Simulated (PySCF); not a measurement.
A PySCF script (with the pyscf-properties extension) for the NMR shieldings of `C(#N)[C@@H]1C[C@@H]1[GeH2][Br]`, C4H6BrGeN, on a GFN2-xTB geometry:

```python
import basis_set_exchange as bse
import numpy as np
from pyscf import gto, dft
from pyscf.prop import nmr

atoms = """
N    -0.077152    2.387346   -1.351522
C    -0.627804    1.461302   -0.962569
C    -1.233110    0.274683   -0.472719
C    -1.083582   -0.036706    0.988210
C    -0.283604   -0.814205   -0.007443
Ge    1.666620   -0.544219   -0.191239
Br    2.418025    0.549940    1.650980
H    -2.148721   -0.006745   -0.980442
H    -0.575112    0.692336    1.607327
H    -1.911839   -0.524891    1.481580
H    -0.611783   -1.829248   -0.201550
H     2.375688   -1.881712   -0.195335
H     2.087985    0.272604   -1.383005
"""
names = dict.fromkeys(["N", "C", "Ge", "Br", "H"], "pcSseg-1")
basis = {el: gto.basis.parse(bse.get_basis(n, elements=[el], fmt="nwchem")) for el, n in names.items()}
mol = gto.M(atom=atoms, basis=basis, charge=0, verbose=0)
mf = dft.RKS(mol, xc="PBE0")
mf.grids.level = 2
mf.grids.alignment = dft.numint.BLKSIZE   # the property module wants whole blocks of grid points
mf.conv_tol = 1e-9
mf.kernel()

calc = nmr.RKS(mf)   # GIAO
C = mf.mo_coeff
Co = C[:, mf.mo_occ > 0]
resp = mf.gen_response(singlet=True, hermi=2)
def vind(x):   # induced exchange potential for any number of trial vectors
    d = np.einsum("pi,xij,qj->xpq", C, 2 * x.reshape(-1, C.shape[1], Co.shape[1]), Co, optimize=True)
    return np.einsum("xpq,pi,qj->xij", resp(d - d.transpose(0, 2, 1)), C, Co, optimize=True).ravel()
mo1, _ = nmr.rhf.solve_mo1(calc, with_cphf=vind)
sigma = calc.kernel(mo1)
for i, s in enumerate(sigma):   # ppm
    print("%2d %-2s %9.2f" % (i, mol.atom_pure_symbol(i), np.trace(s) / 3))
```

Problem. What are the results?

Solution. 
```
 0 N     -29.98
 1 C      61.44
 2 C     183.52
 3 C     172.23
 4 C     174.47
 5 Ge   1366.89
 6 Br   2820.90
 7 H      30.14
 8 H      30.26
 9 H      30.40
10 H      30.80
11 H      26.18
12 H      25.99
```

These numbers come from an equivalent density-fitted implementation of the same equations, which agrees with the script to about 0.01 ppm for H and up to a few tenths of a ppm for heavy atoms, so last digits may differ.

Relativistic effects, spin–orbit coupling among them, are left out; they matter for Br, Ge and for the light atoms bonded to it.

Size and cost of the density-fitted run: 197 basis functions, 38 s wall time on 1 thread of an Arm Neoverse V2, shared host; peak memory 1 GiB.
